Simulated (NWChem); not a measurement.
System: BNH6; SMILES of its parts B.N

The following NWChem deck was run.

```
start job
memory heap 200 mb stack 900 mb global 1100 mb
geometry units angstroms noautoz
  B      0.000000     0.000000     0.925782
  H      1.160926     0.212454     1.251465
  H     -0.764454     0.899165     1.251465
  H     -0.396473    -1.111619     1.251465
  N      0.000000     0.000000    -0.709906
  H      0.614166    -0.726393    -1.079678
  H      0.321992     0.895080    -1.079678
  H     -0.936158    -0.168687    -1.079678
end
basis spherical
  B library 6-31g*
  H library 6-31g*
  N library 6-31g*
end
dft
  xc b3lyp
  iterations 150
  mulliken
end
task dft gradient
```

Excerpt of the output:

```
             Northwest Computational Chemistry Package (NWChem) 7.3.0
             --------------------------------------------------------

 C3V symmetry detected

                             Geometry "geometry" -> ""
                             -------------------------

 Output coordinates in angstroms (scale by  1.889725989 to convert to a.u.)

  No.       Tag          Charge          X              Y              Z
 ---- ---------------- ---------- -------------- -------------- --------------
    1 B                    5.0000     0.00000000     0.00000000     0.91606372
    2 H                    1.0000     0.83453192     0.83453192     1.24174672
    3 H                    1.0000    -1.13999180     0.30545988     1.24174672
    4 H                    1.0000     0.30545988    -1.13999180     1.24174672
    5 N                    7.0000     0.00000000     0.00000000    -0.71962428
    6 H                    1.0000     0.91881850    -0.24619667    -1.08939628
    7 H                    1.0000    -0.24619667     0.91881850    -1.08939628
    8 H                    1.0000    -0.67262182    -0.67262182    -1.08939628

 Effective nuclear repulsion energy (a.u.)      40.6038058988

      Symmetry information
      --------------------

 Group name             C3v
 Group number             17
 Group order               6
 No. of unique centers     4

                                 NWChem DFT Module
                                 -----------------

 Summary of "ao basis" -> "ao basis" (spherical)
 ------------------------------------------------------------------------------
       Tag                 Description            Shells   Functions and Types
 ---------------- ------------------------------  ------  ---------------------
 B                           6-31g*                  6       14   3s2p1d
 H                           6-31g*                  2        2   2s
 N                           6-31g*                  6       14   3s2p1d

      Symmetry analysis of basis
      --------------------------

        a1         16
        a2          0
        e          24

  Rotation of axis

            General Information
            -------------------
          SCF calculation type: DFT
          Wavefunction type:  closed shell.
          No. of atoms     :     8
          No. of electrons :    18
           Alpha electrons :     9
            Beta electrons :     9
          Charge           :     0
          Spin multiplicity:     1
          Use of symmetry is: on ; symmetry adaption is: on
          Maximum number of iterations: 150
          AO basis - number of functions:    40
                     number of shells:    24
          Convergence on energy requested:  1.00D-06
          Convergence on density requested:  1.00D-05
          Convergence on gradient requested:  5.00D-04

              XC Information
              --------------
                         B3LYP Method XC Potential
                     Hartree-Fock (Exact) Exchange  0.200
                        Slater Exchange Functional  0.800 local
                    Becke 1988 Exchange Functional  0.720 non-local
              Lee-Yang-Parr Correlation Functional  0.810
                  VWN I RPA Correlation Functional  0.190 local

             Grid Information
             ----------------
          Grid used for XC integration:  medium
          Radial quadrature: Mura-Knowles
          Angular quadrature: Lebedev.
          Tag              B.-S. Rad. Rad. Pts. Rad. Cut. Ang. Pts.
          ---              ---------- --------- --------- ---------
          B                   0.85       49           7.0       434
          H                   0.35       45           8.0       434
          N                   0.65       49           7.0       434
          Grid pruning is: on
          Number of quadrature shells:   188
          Spatial weights used:  Erf1

      Superposition of Atomic Density Guess
      -------------------------------------

 Sum of atomic energies:         -81.80922197

      Non-variational initial energy
      ------------------------------

 Total energy =     -82.933866
 1-e energy   =    -188.898504
 2-e energy   =      65.360832
 HOMO         =      -0.370521
 LUMO         =       0.096413

      Symmetry analysis of molecular orbitals - initial
      -------------------------------------------------

  Numbering of irreducible representations:

     1 a1          2 a2          3 e

  Orbital symmetries:

     1 a1          2 a1          3 a1          4 a1          5 e
     6 e           7 a1          8 e           9 e          10 a1
    11 e          12 e          13 a1         14 e          15 e
    16 a1         17 e          18 e          19 a1

     ---------------------------------------------
      Total Density - Mulliken Population Analysis
     ---------------------------------------------

    Atom       Charge   Shell Charges
 -----------   ------   -------------------------------------------------------
    1 B    5     5.33   2.00  0.62  1.43  0.55  0.68  0.06
    2 H    1     1.05   0.51  0.54
    3 H    1     1.05   0.51  0.54
    4 H    1     1.05   0.51  0.54
    5 N    7     7.86   2.00  0.79  2.50  0.81  1.73  0.02
    6 H    1     0.56   0.41  0.15
    7 H    1     0.56   0.41  0.15
    8 H    1     0.56   0.41  0.15

   convergence    iter        energy       DeltaE   RMS-Dens  Diis-err
 ---------------- ----- ----------------- --------- --------- ---------
 d= 0,ls=0.0,diis     1    -83.1776285071 -1.24D+02  1.20D-02  2.23D-01
 d= 0,ls=0.0,diis     2    -83.2073065879 -2.97D-02  4.03D-03  2.92D-02
 d= 0,ls=0.0,diis     3    -83.2093901271 -2.08D-03  1.49D-03  1.60D-02
 d= 0,ls=0.0,diis     4    -83.2111260239 -1.74D-03  3.55D-04  4.08D-04
 d= 0,ls=0.0,diis     5    -83.2111696535 -4.36D-05  9.84D-05  2.63D-05
  Resetting Diis
 d= 0,ls=0.0,diis     6    -83.2111735662 -3.91D-06  6.89D-06  1.13D-07
 d= 0,ls=0.0,diis     7    -83.2111735830 -1.68D-08  1.05D-06  9.39D-10

         Total DFT energy =      -83.211173583035
      One electron energy =     -190.893487512652
           Coulomb energy =       80.307875769022
    Exchange-Corr. energy =      -13.229367738206
 Nuclear repulsion energy =       40.603805898801

 Numeric. integr. density =       18.000008097766

                  Occupations of the irreducible representations
                  ----------------------------------------------

                     irrep           alpha         beta
                     --------     --------     --------
                     a1                5.0          5.0
                     a2                0.0          0.0
                     e                 4.0          4.0

                       DFT Final Molecular Orbital Analysis
                       ------------------------------------

 Vector    7  Occ=2.000000D+00  E=-3.480337D-01  Symmetry=a1
              MO Center= -8.4D-16,  9.4D-16,  6.9D-01, r^2= 2.1D+00
   Bfn.  Coefficient  Atom+Function         Bfn.  Coefficient  Atom+Function
  ----- ------------  ---------------      ----- ------------  ---------------
    25      0.360995  5 N  pz                29      0.253749  5 N  pz
     5     -0.240957  1 B  pz                26      0.214081  5 N  s
     2     -0.173164  1 B  s                  6     -0.169740  1 B  s
    16     -0.144659  2 H  s                 18     -0.144659  3 H  s
    20     -0.144659  4 H  s                 15     -0.140764  2 H  s

 Vector    8  Occ=2.000000D+00  E=-2.642837D-01  Symmetry=e
              MO Center= -3.3D-01,  9.9D-02,  1.1D+00, r^2= 1.7D+00
   Bfn.  Coefficient  Atom+Function         Bfn.  Coefficient  Atom+Function
  ----- ------------  ---------------      ----- ------------  ---------------
     3      0.363346  1 B  px                18     -0.310095  3 H  s
    17     -0.270272  3 H  s                  7      0.166089  1 B  px
    16      0.159470  2 H  s                 20      0.150625  4 H  s
    15      0.138991  2 H  s                 19      0.131282  4 H  s
     4     -0.090973  1 B  py                36     -0.074630  6 H  s

 Vector    9  Occ=2.000000D+00  E=-2.642837D-01  Symmetry=e
              MO Center=  3.3D-01, -9.9D-02,  1.1D+00, r^2= 1.7D+00
   Bfn.  Coefficient  Atom+Function         Bfn.  Coefficient  Atom+Function
  ----- ------------  ---------------      ----- ------------  ---------------
     4      0.363346  1 B  py                20     -0.271104  4 H  s
    16      0.265997  2 H  s                 19     -0.236288  4 H  s
    15      0.231837  2 H  s                  8      0.166089  1 B  py
     3      0.090973  1 B  px                24     -0.069966  5 N  py
    38     -0.065246  7 H  s                 40      0.064017  8 H  s

[...]

                         DFT ENERGY GRADIENTS

    atom               coordinates                        gradient
                 x          y          z           x          y          z
   1 B       0.000000   0.000000   1.731109    0.000000   0.000000  -0.012356
   2 H       1.577037   1.577037   2.346561    0.003330   0.003330   0.002028
   3 H      -2.154272   0.577235   2.346561   -0.004549   0.001219   0.002028
   4 H       0.577235  -2.154272   2.346561    0.001219  -0.004549   0.002028
   5 N       0.000000   0.000000  -1.359893    0.000000   0.000000   0.005688
   6 H       1.736315  -0.465244  -2.058660   -0.000234   0.000063   0.000195
   7 H      -0.465244   1.736315  -2.058660    0.000063  -0.000234   0.000195
   8 H      -1.271071  -1.271071  -2.058660    0.000171   0.000171   0.000195
```

Level: B3LYP/6-31G* (spherical d). Structure relaxed at the PBE0/def2-SVP level.
